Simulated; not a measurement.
Cu4+, 25 electrons, occupied as [Ar] 3d7 (the NIST ground configuration).

Method: scalar-relativistic Kohn-Sham, PBE, spin-polarised, spherical densities, point nucleus; open shells are filled with parallel spins first; computed with a radial shooting solver on a logarithmic mesh with Libxc functionals.

Energy parts (eV):
total: -44905.395
kinetic: 45579.315
electron-nucleus: -106384.114
Hartree: 17682.295
exchange-correlation: -1782.891

Orbitals (lengths in bohr, moments of r in powers of bohr):
| orbital | occ. | eigenvalue (eV) | <r> |
|---|---|---|---|
| 1s down | 1 | -8921.950 | 0.05213 |
| 1s up | 1 | -8921.946 | 0.05213 |
| 2s up | 1 | -1135.600 | 0.2353 |
| 2s down | 1 | -1133.506 | 0.2350 |
| 2p up | 3 | -989.7227 | 0.2066 |
| 2p down | 3 | -988.1518 | 0.2063 |
| 3s up | 1 | -185.4908 | 0.6982 |
| 3s down | 1 | -181.5035 | 0.7004 |
| 3p up | 3 | -142.3112 | 0.7244 |
| 3p down | 3 | -138.3911 | 0.7280 |
| 3d up | 5 | -72.5818 | 0.7992 |
| 3d down | 2 | -68.7569 | 0.8140 |

The highest occupied level is 3d down at -68.757 eV. Summed over all electrons, <r^2> = 10.92 bohr^2, which gives a Langevin (diamagnetic) susceptibility term of -8.65 x 10^-6 cm^3/mol. Spin moment in Bohr magnetons: 3.

Cost: the run behind this needed 0.18 s on one thread (processor not recorded).
